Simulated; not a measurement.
Ideal-gas functions of BrH4InN2 (`[NH2][In]([NH2])[Br]`) at 500 K and 1 bar, from a frequency run at PBE0-D4/def2-TZVP.

Molar mass 226.77 g/mol, point group Cs (symmetry number 1), electronic degeneracy 1, moments of inertia 112.717, 391.76, 502.859 u Å². Harmonic wavenumbers (cm⁻¹, unscaled): 91, 112, 132, 229, 244, 279, 427, 451, 608, 635, 773, 822, 1549, 1560, 3561, 3562, 3665, 3665.

Use S(trans) = R[1.5 ln M + 2.5 ln T − 1.1517]; rotational temperatures θ = 24.2544 K / I; S(rot) = R[ln(√π/σ · √(T³/θAθBθC)) + 1.5]; for each mode x = 1.438777 ν̃/T, S = R[x/(eˣ − 1) − ln(1 − e⁻ˣ)] and H = RT x/(eˣ − 1); 1 cm⁻¹ = 0.0119627 kJ/mol; R = 8.31446 J/(mol·K).

Task: By hand: the entropy, in J/(mol·K).

Result: Translation 187.2. Rotation: θ = 0.2152, 0.0619, 0.0482 K, giving 125.3. Vibration, mode by mode: 19.48, 17.76, 16.41, 11.93, 11.42, 10.36, 7.11, 6.71, 4.65, 4.37, 3.19, 2.86, 0.53, 0.52, 0.00, 0.00, 0.00, 0.00, in all 117.3. Electronic 0.0. Sum 429.8 J/(mol·K).

Task: By hand: H − E and G − E in kJ/mol, counted from the electronic energy.

Result: Zero-point energy ½ × 22365 × 0.0119627 = 133.8; thermal vibration 28.8; translation, rotation and pV give 4 RT = 16.6. H − E = 179.2 kJ/mol, and G − E = 179.2 − 500 × 429.8/1000 = -35.7 kJ/mol.

Vibration gives 27 % of the entropy, 53.7 J/(mol·K) of it from the modes under 150 cm⁻¹: soft modes count most, and the harmonic formula is weakest for them. The sum counts one conformer and one mirror image; others add a mixing term.

Wall times of runs on this molecule (8 atoms): PBE0-D4/def2-TZVP relaxation, 18 s; PBE0-D4/def2-TZVP vibrational analysis, 78 s. They ran on 4 threads (processor not recorded). The program was a development build.
